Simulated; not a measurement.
**Ligand exchange: C3H5F + SnH2(CH3)(SiH3) → C3H8Si + SnH2(CH3)F**

Species: C3H5F (allyl fluoride) `C=CCF`, singlet; SnH2(CH3)(SiH3), singlet; C3H8Si (prop-2-enylsilane) `C=CC[SiH3]`, singlet; SnH2(CH3)F, singlet. The partners trade F for SiH3: C–F and Sn–SiH3 bonds give way to C–SiH3 and Sn–F.

Shapes, held fixed at every level: PBE0-D4/def2-TZVP. Flexible molecules stand in one conformer, not always the lowest. Programs: an electronic-structure code. Electronic energies: no zero-point or thermal term.

```tsv
level	kind	ΔE (kJ/mol)	less CCSD(T)/def2-TZVPP	core time (sum over the molecules)
HF/def2-TZVPP	Hartree–Fock	-104.7	+0.4	–
PBE-D4/def2-TZVPP	GGA	-97.5	+7.6	21 s
r2SCAN-D4/def2-TZVPP	meta-GGA	-107.9	-2.8	37 s
B3LYP-D4/def2-TZVPP	global hybrid	-105.5	-0.4	36 s
wB97X-V/def2-TZVPP	range-separated hybrid	-108.2	-3.1	62 s
CCSD/def2-TZVPP	coupled cluster or CI	-104.5	+0.6	–
CCSD(T)/def2-TZVPP	coupled cluster or CI	-105.1	0.0	16 min
```

The highest level, CCSD(T)/def2-TZVPP, gives ΔE = -105.1 kJ/mol; the levels span -108.2 to -97.5. The column of differences is taken from that level and isn't an error. No measured value is set beside it here. For atoms past krypton def2 sets carry core potentials with scalar relativity. Outer-core shells of Sn are correlated, in sets that cover them unevenly. Core time is wall time times threads, on shared x86 and Arm servers, and rough.

Time and hardware: 23 timed runs behind this (inputs of 8 to 12 atoms) needed 1.5 s to 2.1 min of wall time each (median 4.2 s), on 1 to 4 threads of AMD EPYC 9R45 (Zen 5), where recorded. Some hosts were shared, and the program was a development build.
